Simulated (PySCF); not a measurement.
Mean harmonic wavenumber (cm⁻¹) of eight silicon and germanium compounds: PBE-D3(BJ) beside B3LYP-D3(BJ), computed with PySCF for isolated molecules in the bases named; differences from unrounded values. The eight are the first of their class met in an unordered collection, after screening for sound electronic states; none was chosen by its value. Each level has its own optimised geometry.

```tsv
molecule	basis	B3LYP-D3(BJ)	PBE-D3(BJ)	difference
CH8FN3Si, SMILES N[Si](N)(N)CF	def2-SVP	1322	1291	-32
C₃H₈OSi₂, SMILES C(C#C[SiH2]O)[SiH3]	def2-SVP	1144	1109	-35
C3H7FOSi, SMILES C[SiH2]O/C=C\F	def2-SVP	1241	1206	-35
C₂H₅F₃Si, SMILES CC[Si](F)(F)F	def2-SVP	1216	1185	-31
C₂H₉GeN, SMILES [CH2]([GeH2][NH2])C	def2-SVP	1412	1377	-35
CH8N2O2Si, SMILES CN[Si](N)(O)O	def2-SVP	1339	1305	-34
C4H7NSi, SMILES N1C=C([SiH2]C=1)C	def2-SVP	1299	1260	-40
C2H6ClFSi, SMILES F[C@@H](Cl)C[SiH3]	def2-SVP	1200	1164	-36
```

PBE-D3(BJ) lies below B3LYP-D3(BJ) in 8 and above it in 0 of the eight; the mean signed difference is -35 and the largest -40 cm⁻¹.
